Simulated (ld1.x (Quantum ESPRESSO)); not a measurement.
**How hard is this americium (Am) TM potential?**

* Element: americium (Am)
* Generator: ld1.x (Quantum ESPRESSO) 7.5
* Type: norm-conserving Troullier–Martins (Kleinman–Bylander form)
* Functional: PBE
* Relativity: scalar-relativistic
* Frozen core: [Xe] 4f14 5d10 5f7
* Valence charge: 10
* Reference configuration: 6s2 6p6 6d0 7s0 7p0 (charge +2)
* Partial waves: 6s (bound): rc 1.60 bohr; 6p (bound): rc 2.35 bohr; 6d (bound, empty): rc 3.70 bohr
* Local potential: the d channel
* Core correction: a·sin(br)/r model core inside 1.50 bohr

The pseudo-atom Hamiltonian at the reference potential is diagonalised in spherical Bessel functions j_l(qr) that vanish at 20 bohr, with q² up to the cutoff. All-electron valence levels (Ry): 6s -4.7401, 7s -1.0876, 6p -2.6809, 7p -0.7183, 6d -0.9675.

Question: How do the lowest levels (Ry) of each channel move with the cutoff, and are there ghosts?

Answer:

| cutoff (Ry) | s #1 | s #2 | p #1 | p #2 | d #1 | d #2 | f #1 | Σ f·Δε (mRy) |
| --- | --- | --- | --- | --- | --- | --- | --- | --- |
| 8 | -4.3521 | -1.1844 | -2.6577 | -0.7190 | -0.9580 | -0.3702 | -0.3176 | 915.2 |
| 15 | -4.5698 | -1.1920 | -2.6719 | -0.7262 | -0.9675 | -0.3731 | -0.3187 | 394.4 |
| 21 | -4.6919 | -1.1920 | -2.6791 | -0.7269 | -0.9675 | -0.3731 | -0.3187 | 107.1 |
| 35 | -4.7069 | -1.1920 | -2.6806 | -0.7270 | -0.9675 | -0.3732 | -0.3187 | 68.0 |
| 50 | -4.7345 | -1.1920 | -2.6809 | -0.7271 | -0.9675 | -0.3732 | -0.3187 | 11.4 |
| 70 | -4.7383 | -1.1920 | -2.6809 | -0.7271 | -0.9675 | -0.3732 | -0.3187 | 3.7 |
| 90 | -4.7395 | -1.1920 | -2.6809 | -0.7271 | -0.9675 | -0.3732 | -0.3187 | 1.4 |
| 120 | -4.7401 | -1.1920 | -2.6809 | -0.7271 | -0.9675 | -0.3732 | -0.3187 | 0.2 |
| 400 | -4.7402 | -1.1920 | -2.6809 | -0.7271 | -0.9675 | -0.3732 | -0.3187 | 0.0 |

Result: no extra level below or beside the all-electron valence levels (s, p, d, f tested); 10 mRy is reached at 55 Ry and 1 mRy at 100 Ry.

Its largest configuration-test error is +2753 meV.

Time and hardware: the calculation behind this took 3.8 s of wall time on one thread (processor not recorded).
